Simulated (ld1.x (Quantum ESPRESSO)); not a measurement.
Ac (Z = 89): TM pseudisation with PBEsol, fully relativistic reference atom.

```json
{
  "Element": "actinium",
  "Generator": "ld1.x (Quantum ESPRESSO) 7.5",
  "Type": "norm-conserving Troullier–Martins (Kleinman–Bylander form)",
  "Functional": "PBEsol",
  "Relativity": "fully relativistic",
  "Frozen core": "[Xe] 4f14 5d10",
  "Valence charge": "11",
  "Reference configuration": "5f0 6s2 6p6 6d1 7s0 7p0 (charge +2)",
  "Partial waves": "6s (bound): rc 2.90 bohr; 6d (bound): rc 2.70 bohr; 5f (bound, empty): rc 2.30 bohr; 6p (bound): rc 2.90 bohr",
  "Local potential": "the p channel",
  "Core correction": "Bessel-smoothed model core inside 1.45 bohr"
}
```

Open shells are filled in proportion to 2j + 1 (rel_dist='average').

All-electron outer shells of the reference configuration (PBEsol, scalar-relativistic, ld1.x):

| shell | level (eV) | outermost node (bohr) | outermost maximum (bohr) |
| --- | --- | --- | --- |
| 5p | -187.68 | 0.43 | 0.75 |
| 5d | -92.69 | 0.45 | 0.86 |
| 6s | -53.15 | 0.83 | 1.45 |
| 6p | -32.52 | 0.95 | 1.75 |
| 7s | -13.83 | 1.88 | 3.40 |
| 6d | -13.33 | 1.17 | 2.49 |
| 5f | -12.16 | 0.47 | 1.25 |
| 7p | -9.49 | 2.31 | 4.37 |

Calculated quality:

| Quantity | Value |
| --- | --- |
| Configuration tests | 2 of 7 tests not solved or not reliable; not counted: 5f0 6s2 6p6 6d1 7s0 7p1 (solver errors, printed error -1.9 eV); 5f1 6s2 6p6 6d0 7s2 7p0 (solver errors, printed error +4.0 eV) |

A Bessel basis up to 400 Ry misses an occupied level by 0.55 Ry, so cutoffs and ghosts were not judged. The potential misses its own reference levels by up to 4.8 eV, so it is not fit for use.

Generation and tests took about 5.9 s on one core of a shared server CPU.
